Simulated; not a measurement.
Species: 2,2-difluorooxete, C₃H₂F₂O (charge 0, singlet). SMILES: FC1(F)C=CO1
Geometry from a B3LYP-D3(BJ)/def2-TZVP optimisation:
```
C
F 1 1.3374
F 1 1.3374 2 107.34
O 1 1.4528 2 110.94 3 121.36
C 4 1.4008 1 85.56 2 120.39
C 5 1.3278 4 99.42 1 0.00
H 6 1.0732 5 138.77 4 -180.00
H 5 1.0782 6 140.17 7 0.00
```
Charge 0, spin multiplicity 1.

Parts of the frozen-core correlation energy in cc-pwCVTZ (hartree). Frozen orbitals: 6; correlated occupied orbitals by spin: 17 and 17; virtual: 263 and 263. No spin-orbit coupling. Non-relativistic.

```csv
term,value
reference (HF),-388.58220
MP2 opposite-spin,-0.90470
MP2 same-spin,-0.31751
CCSD correlation,-1.22890
(T),-0.05128
T1 diagnostic,0.013
largest doubles amplitude,0.093
```
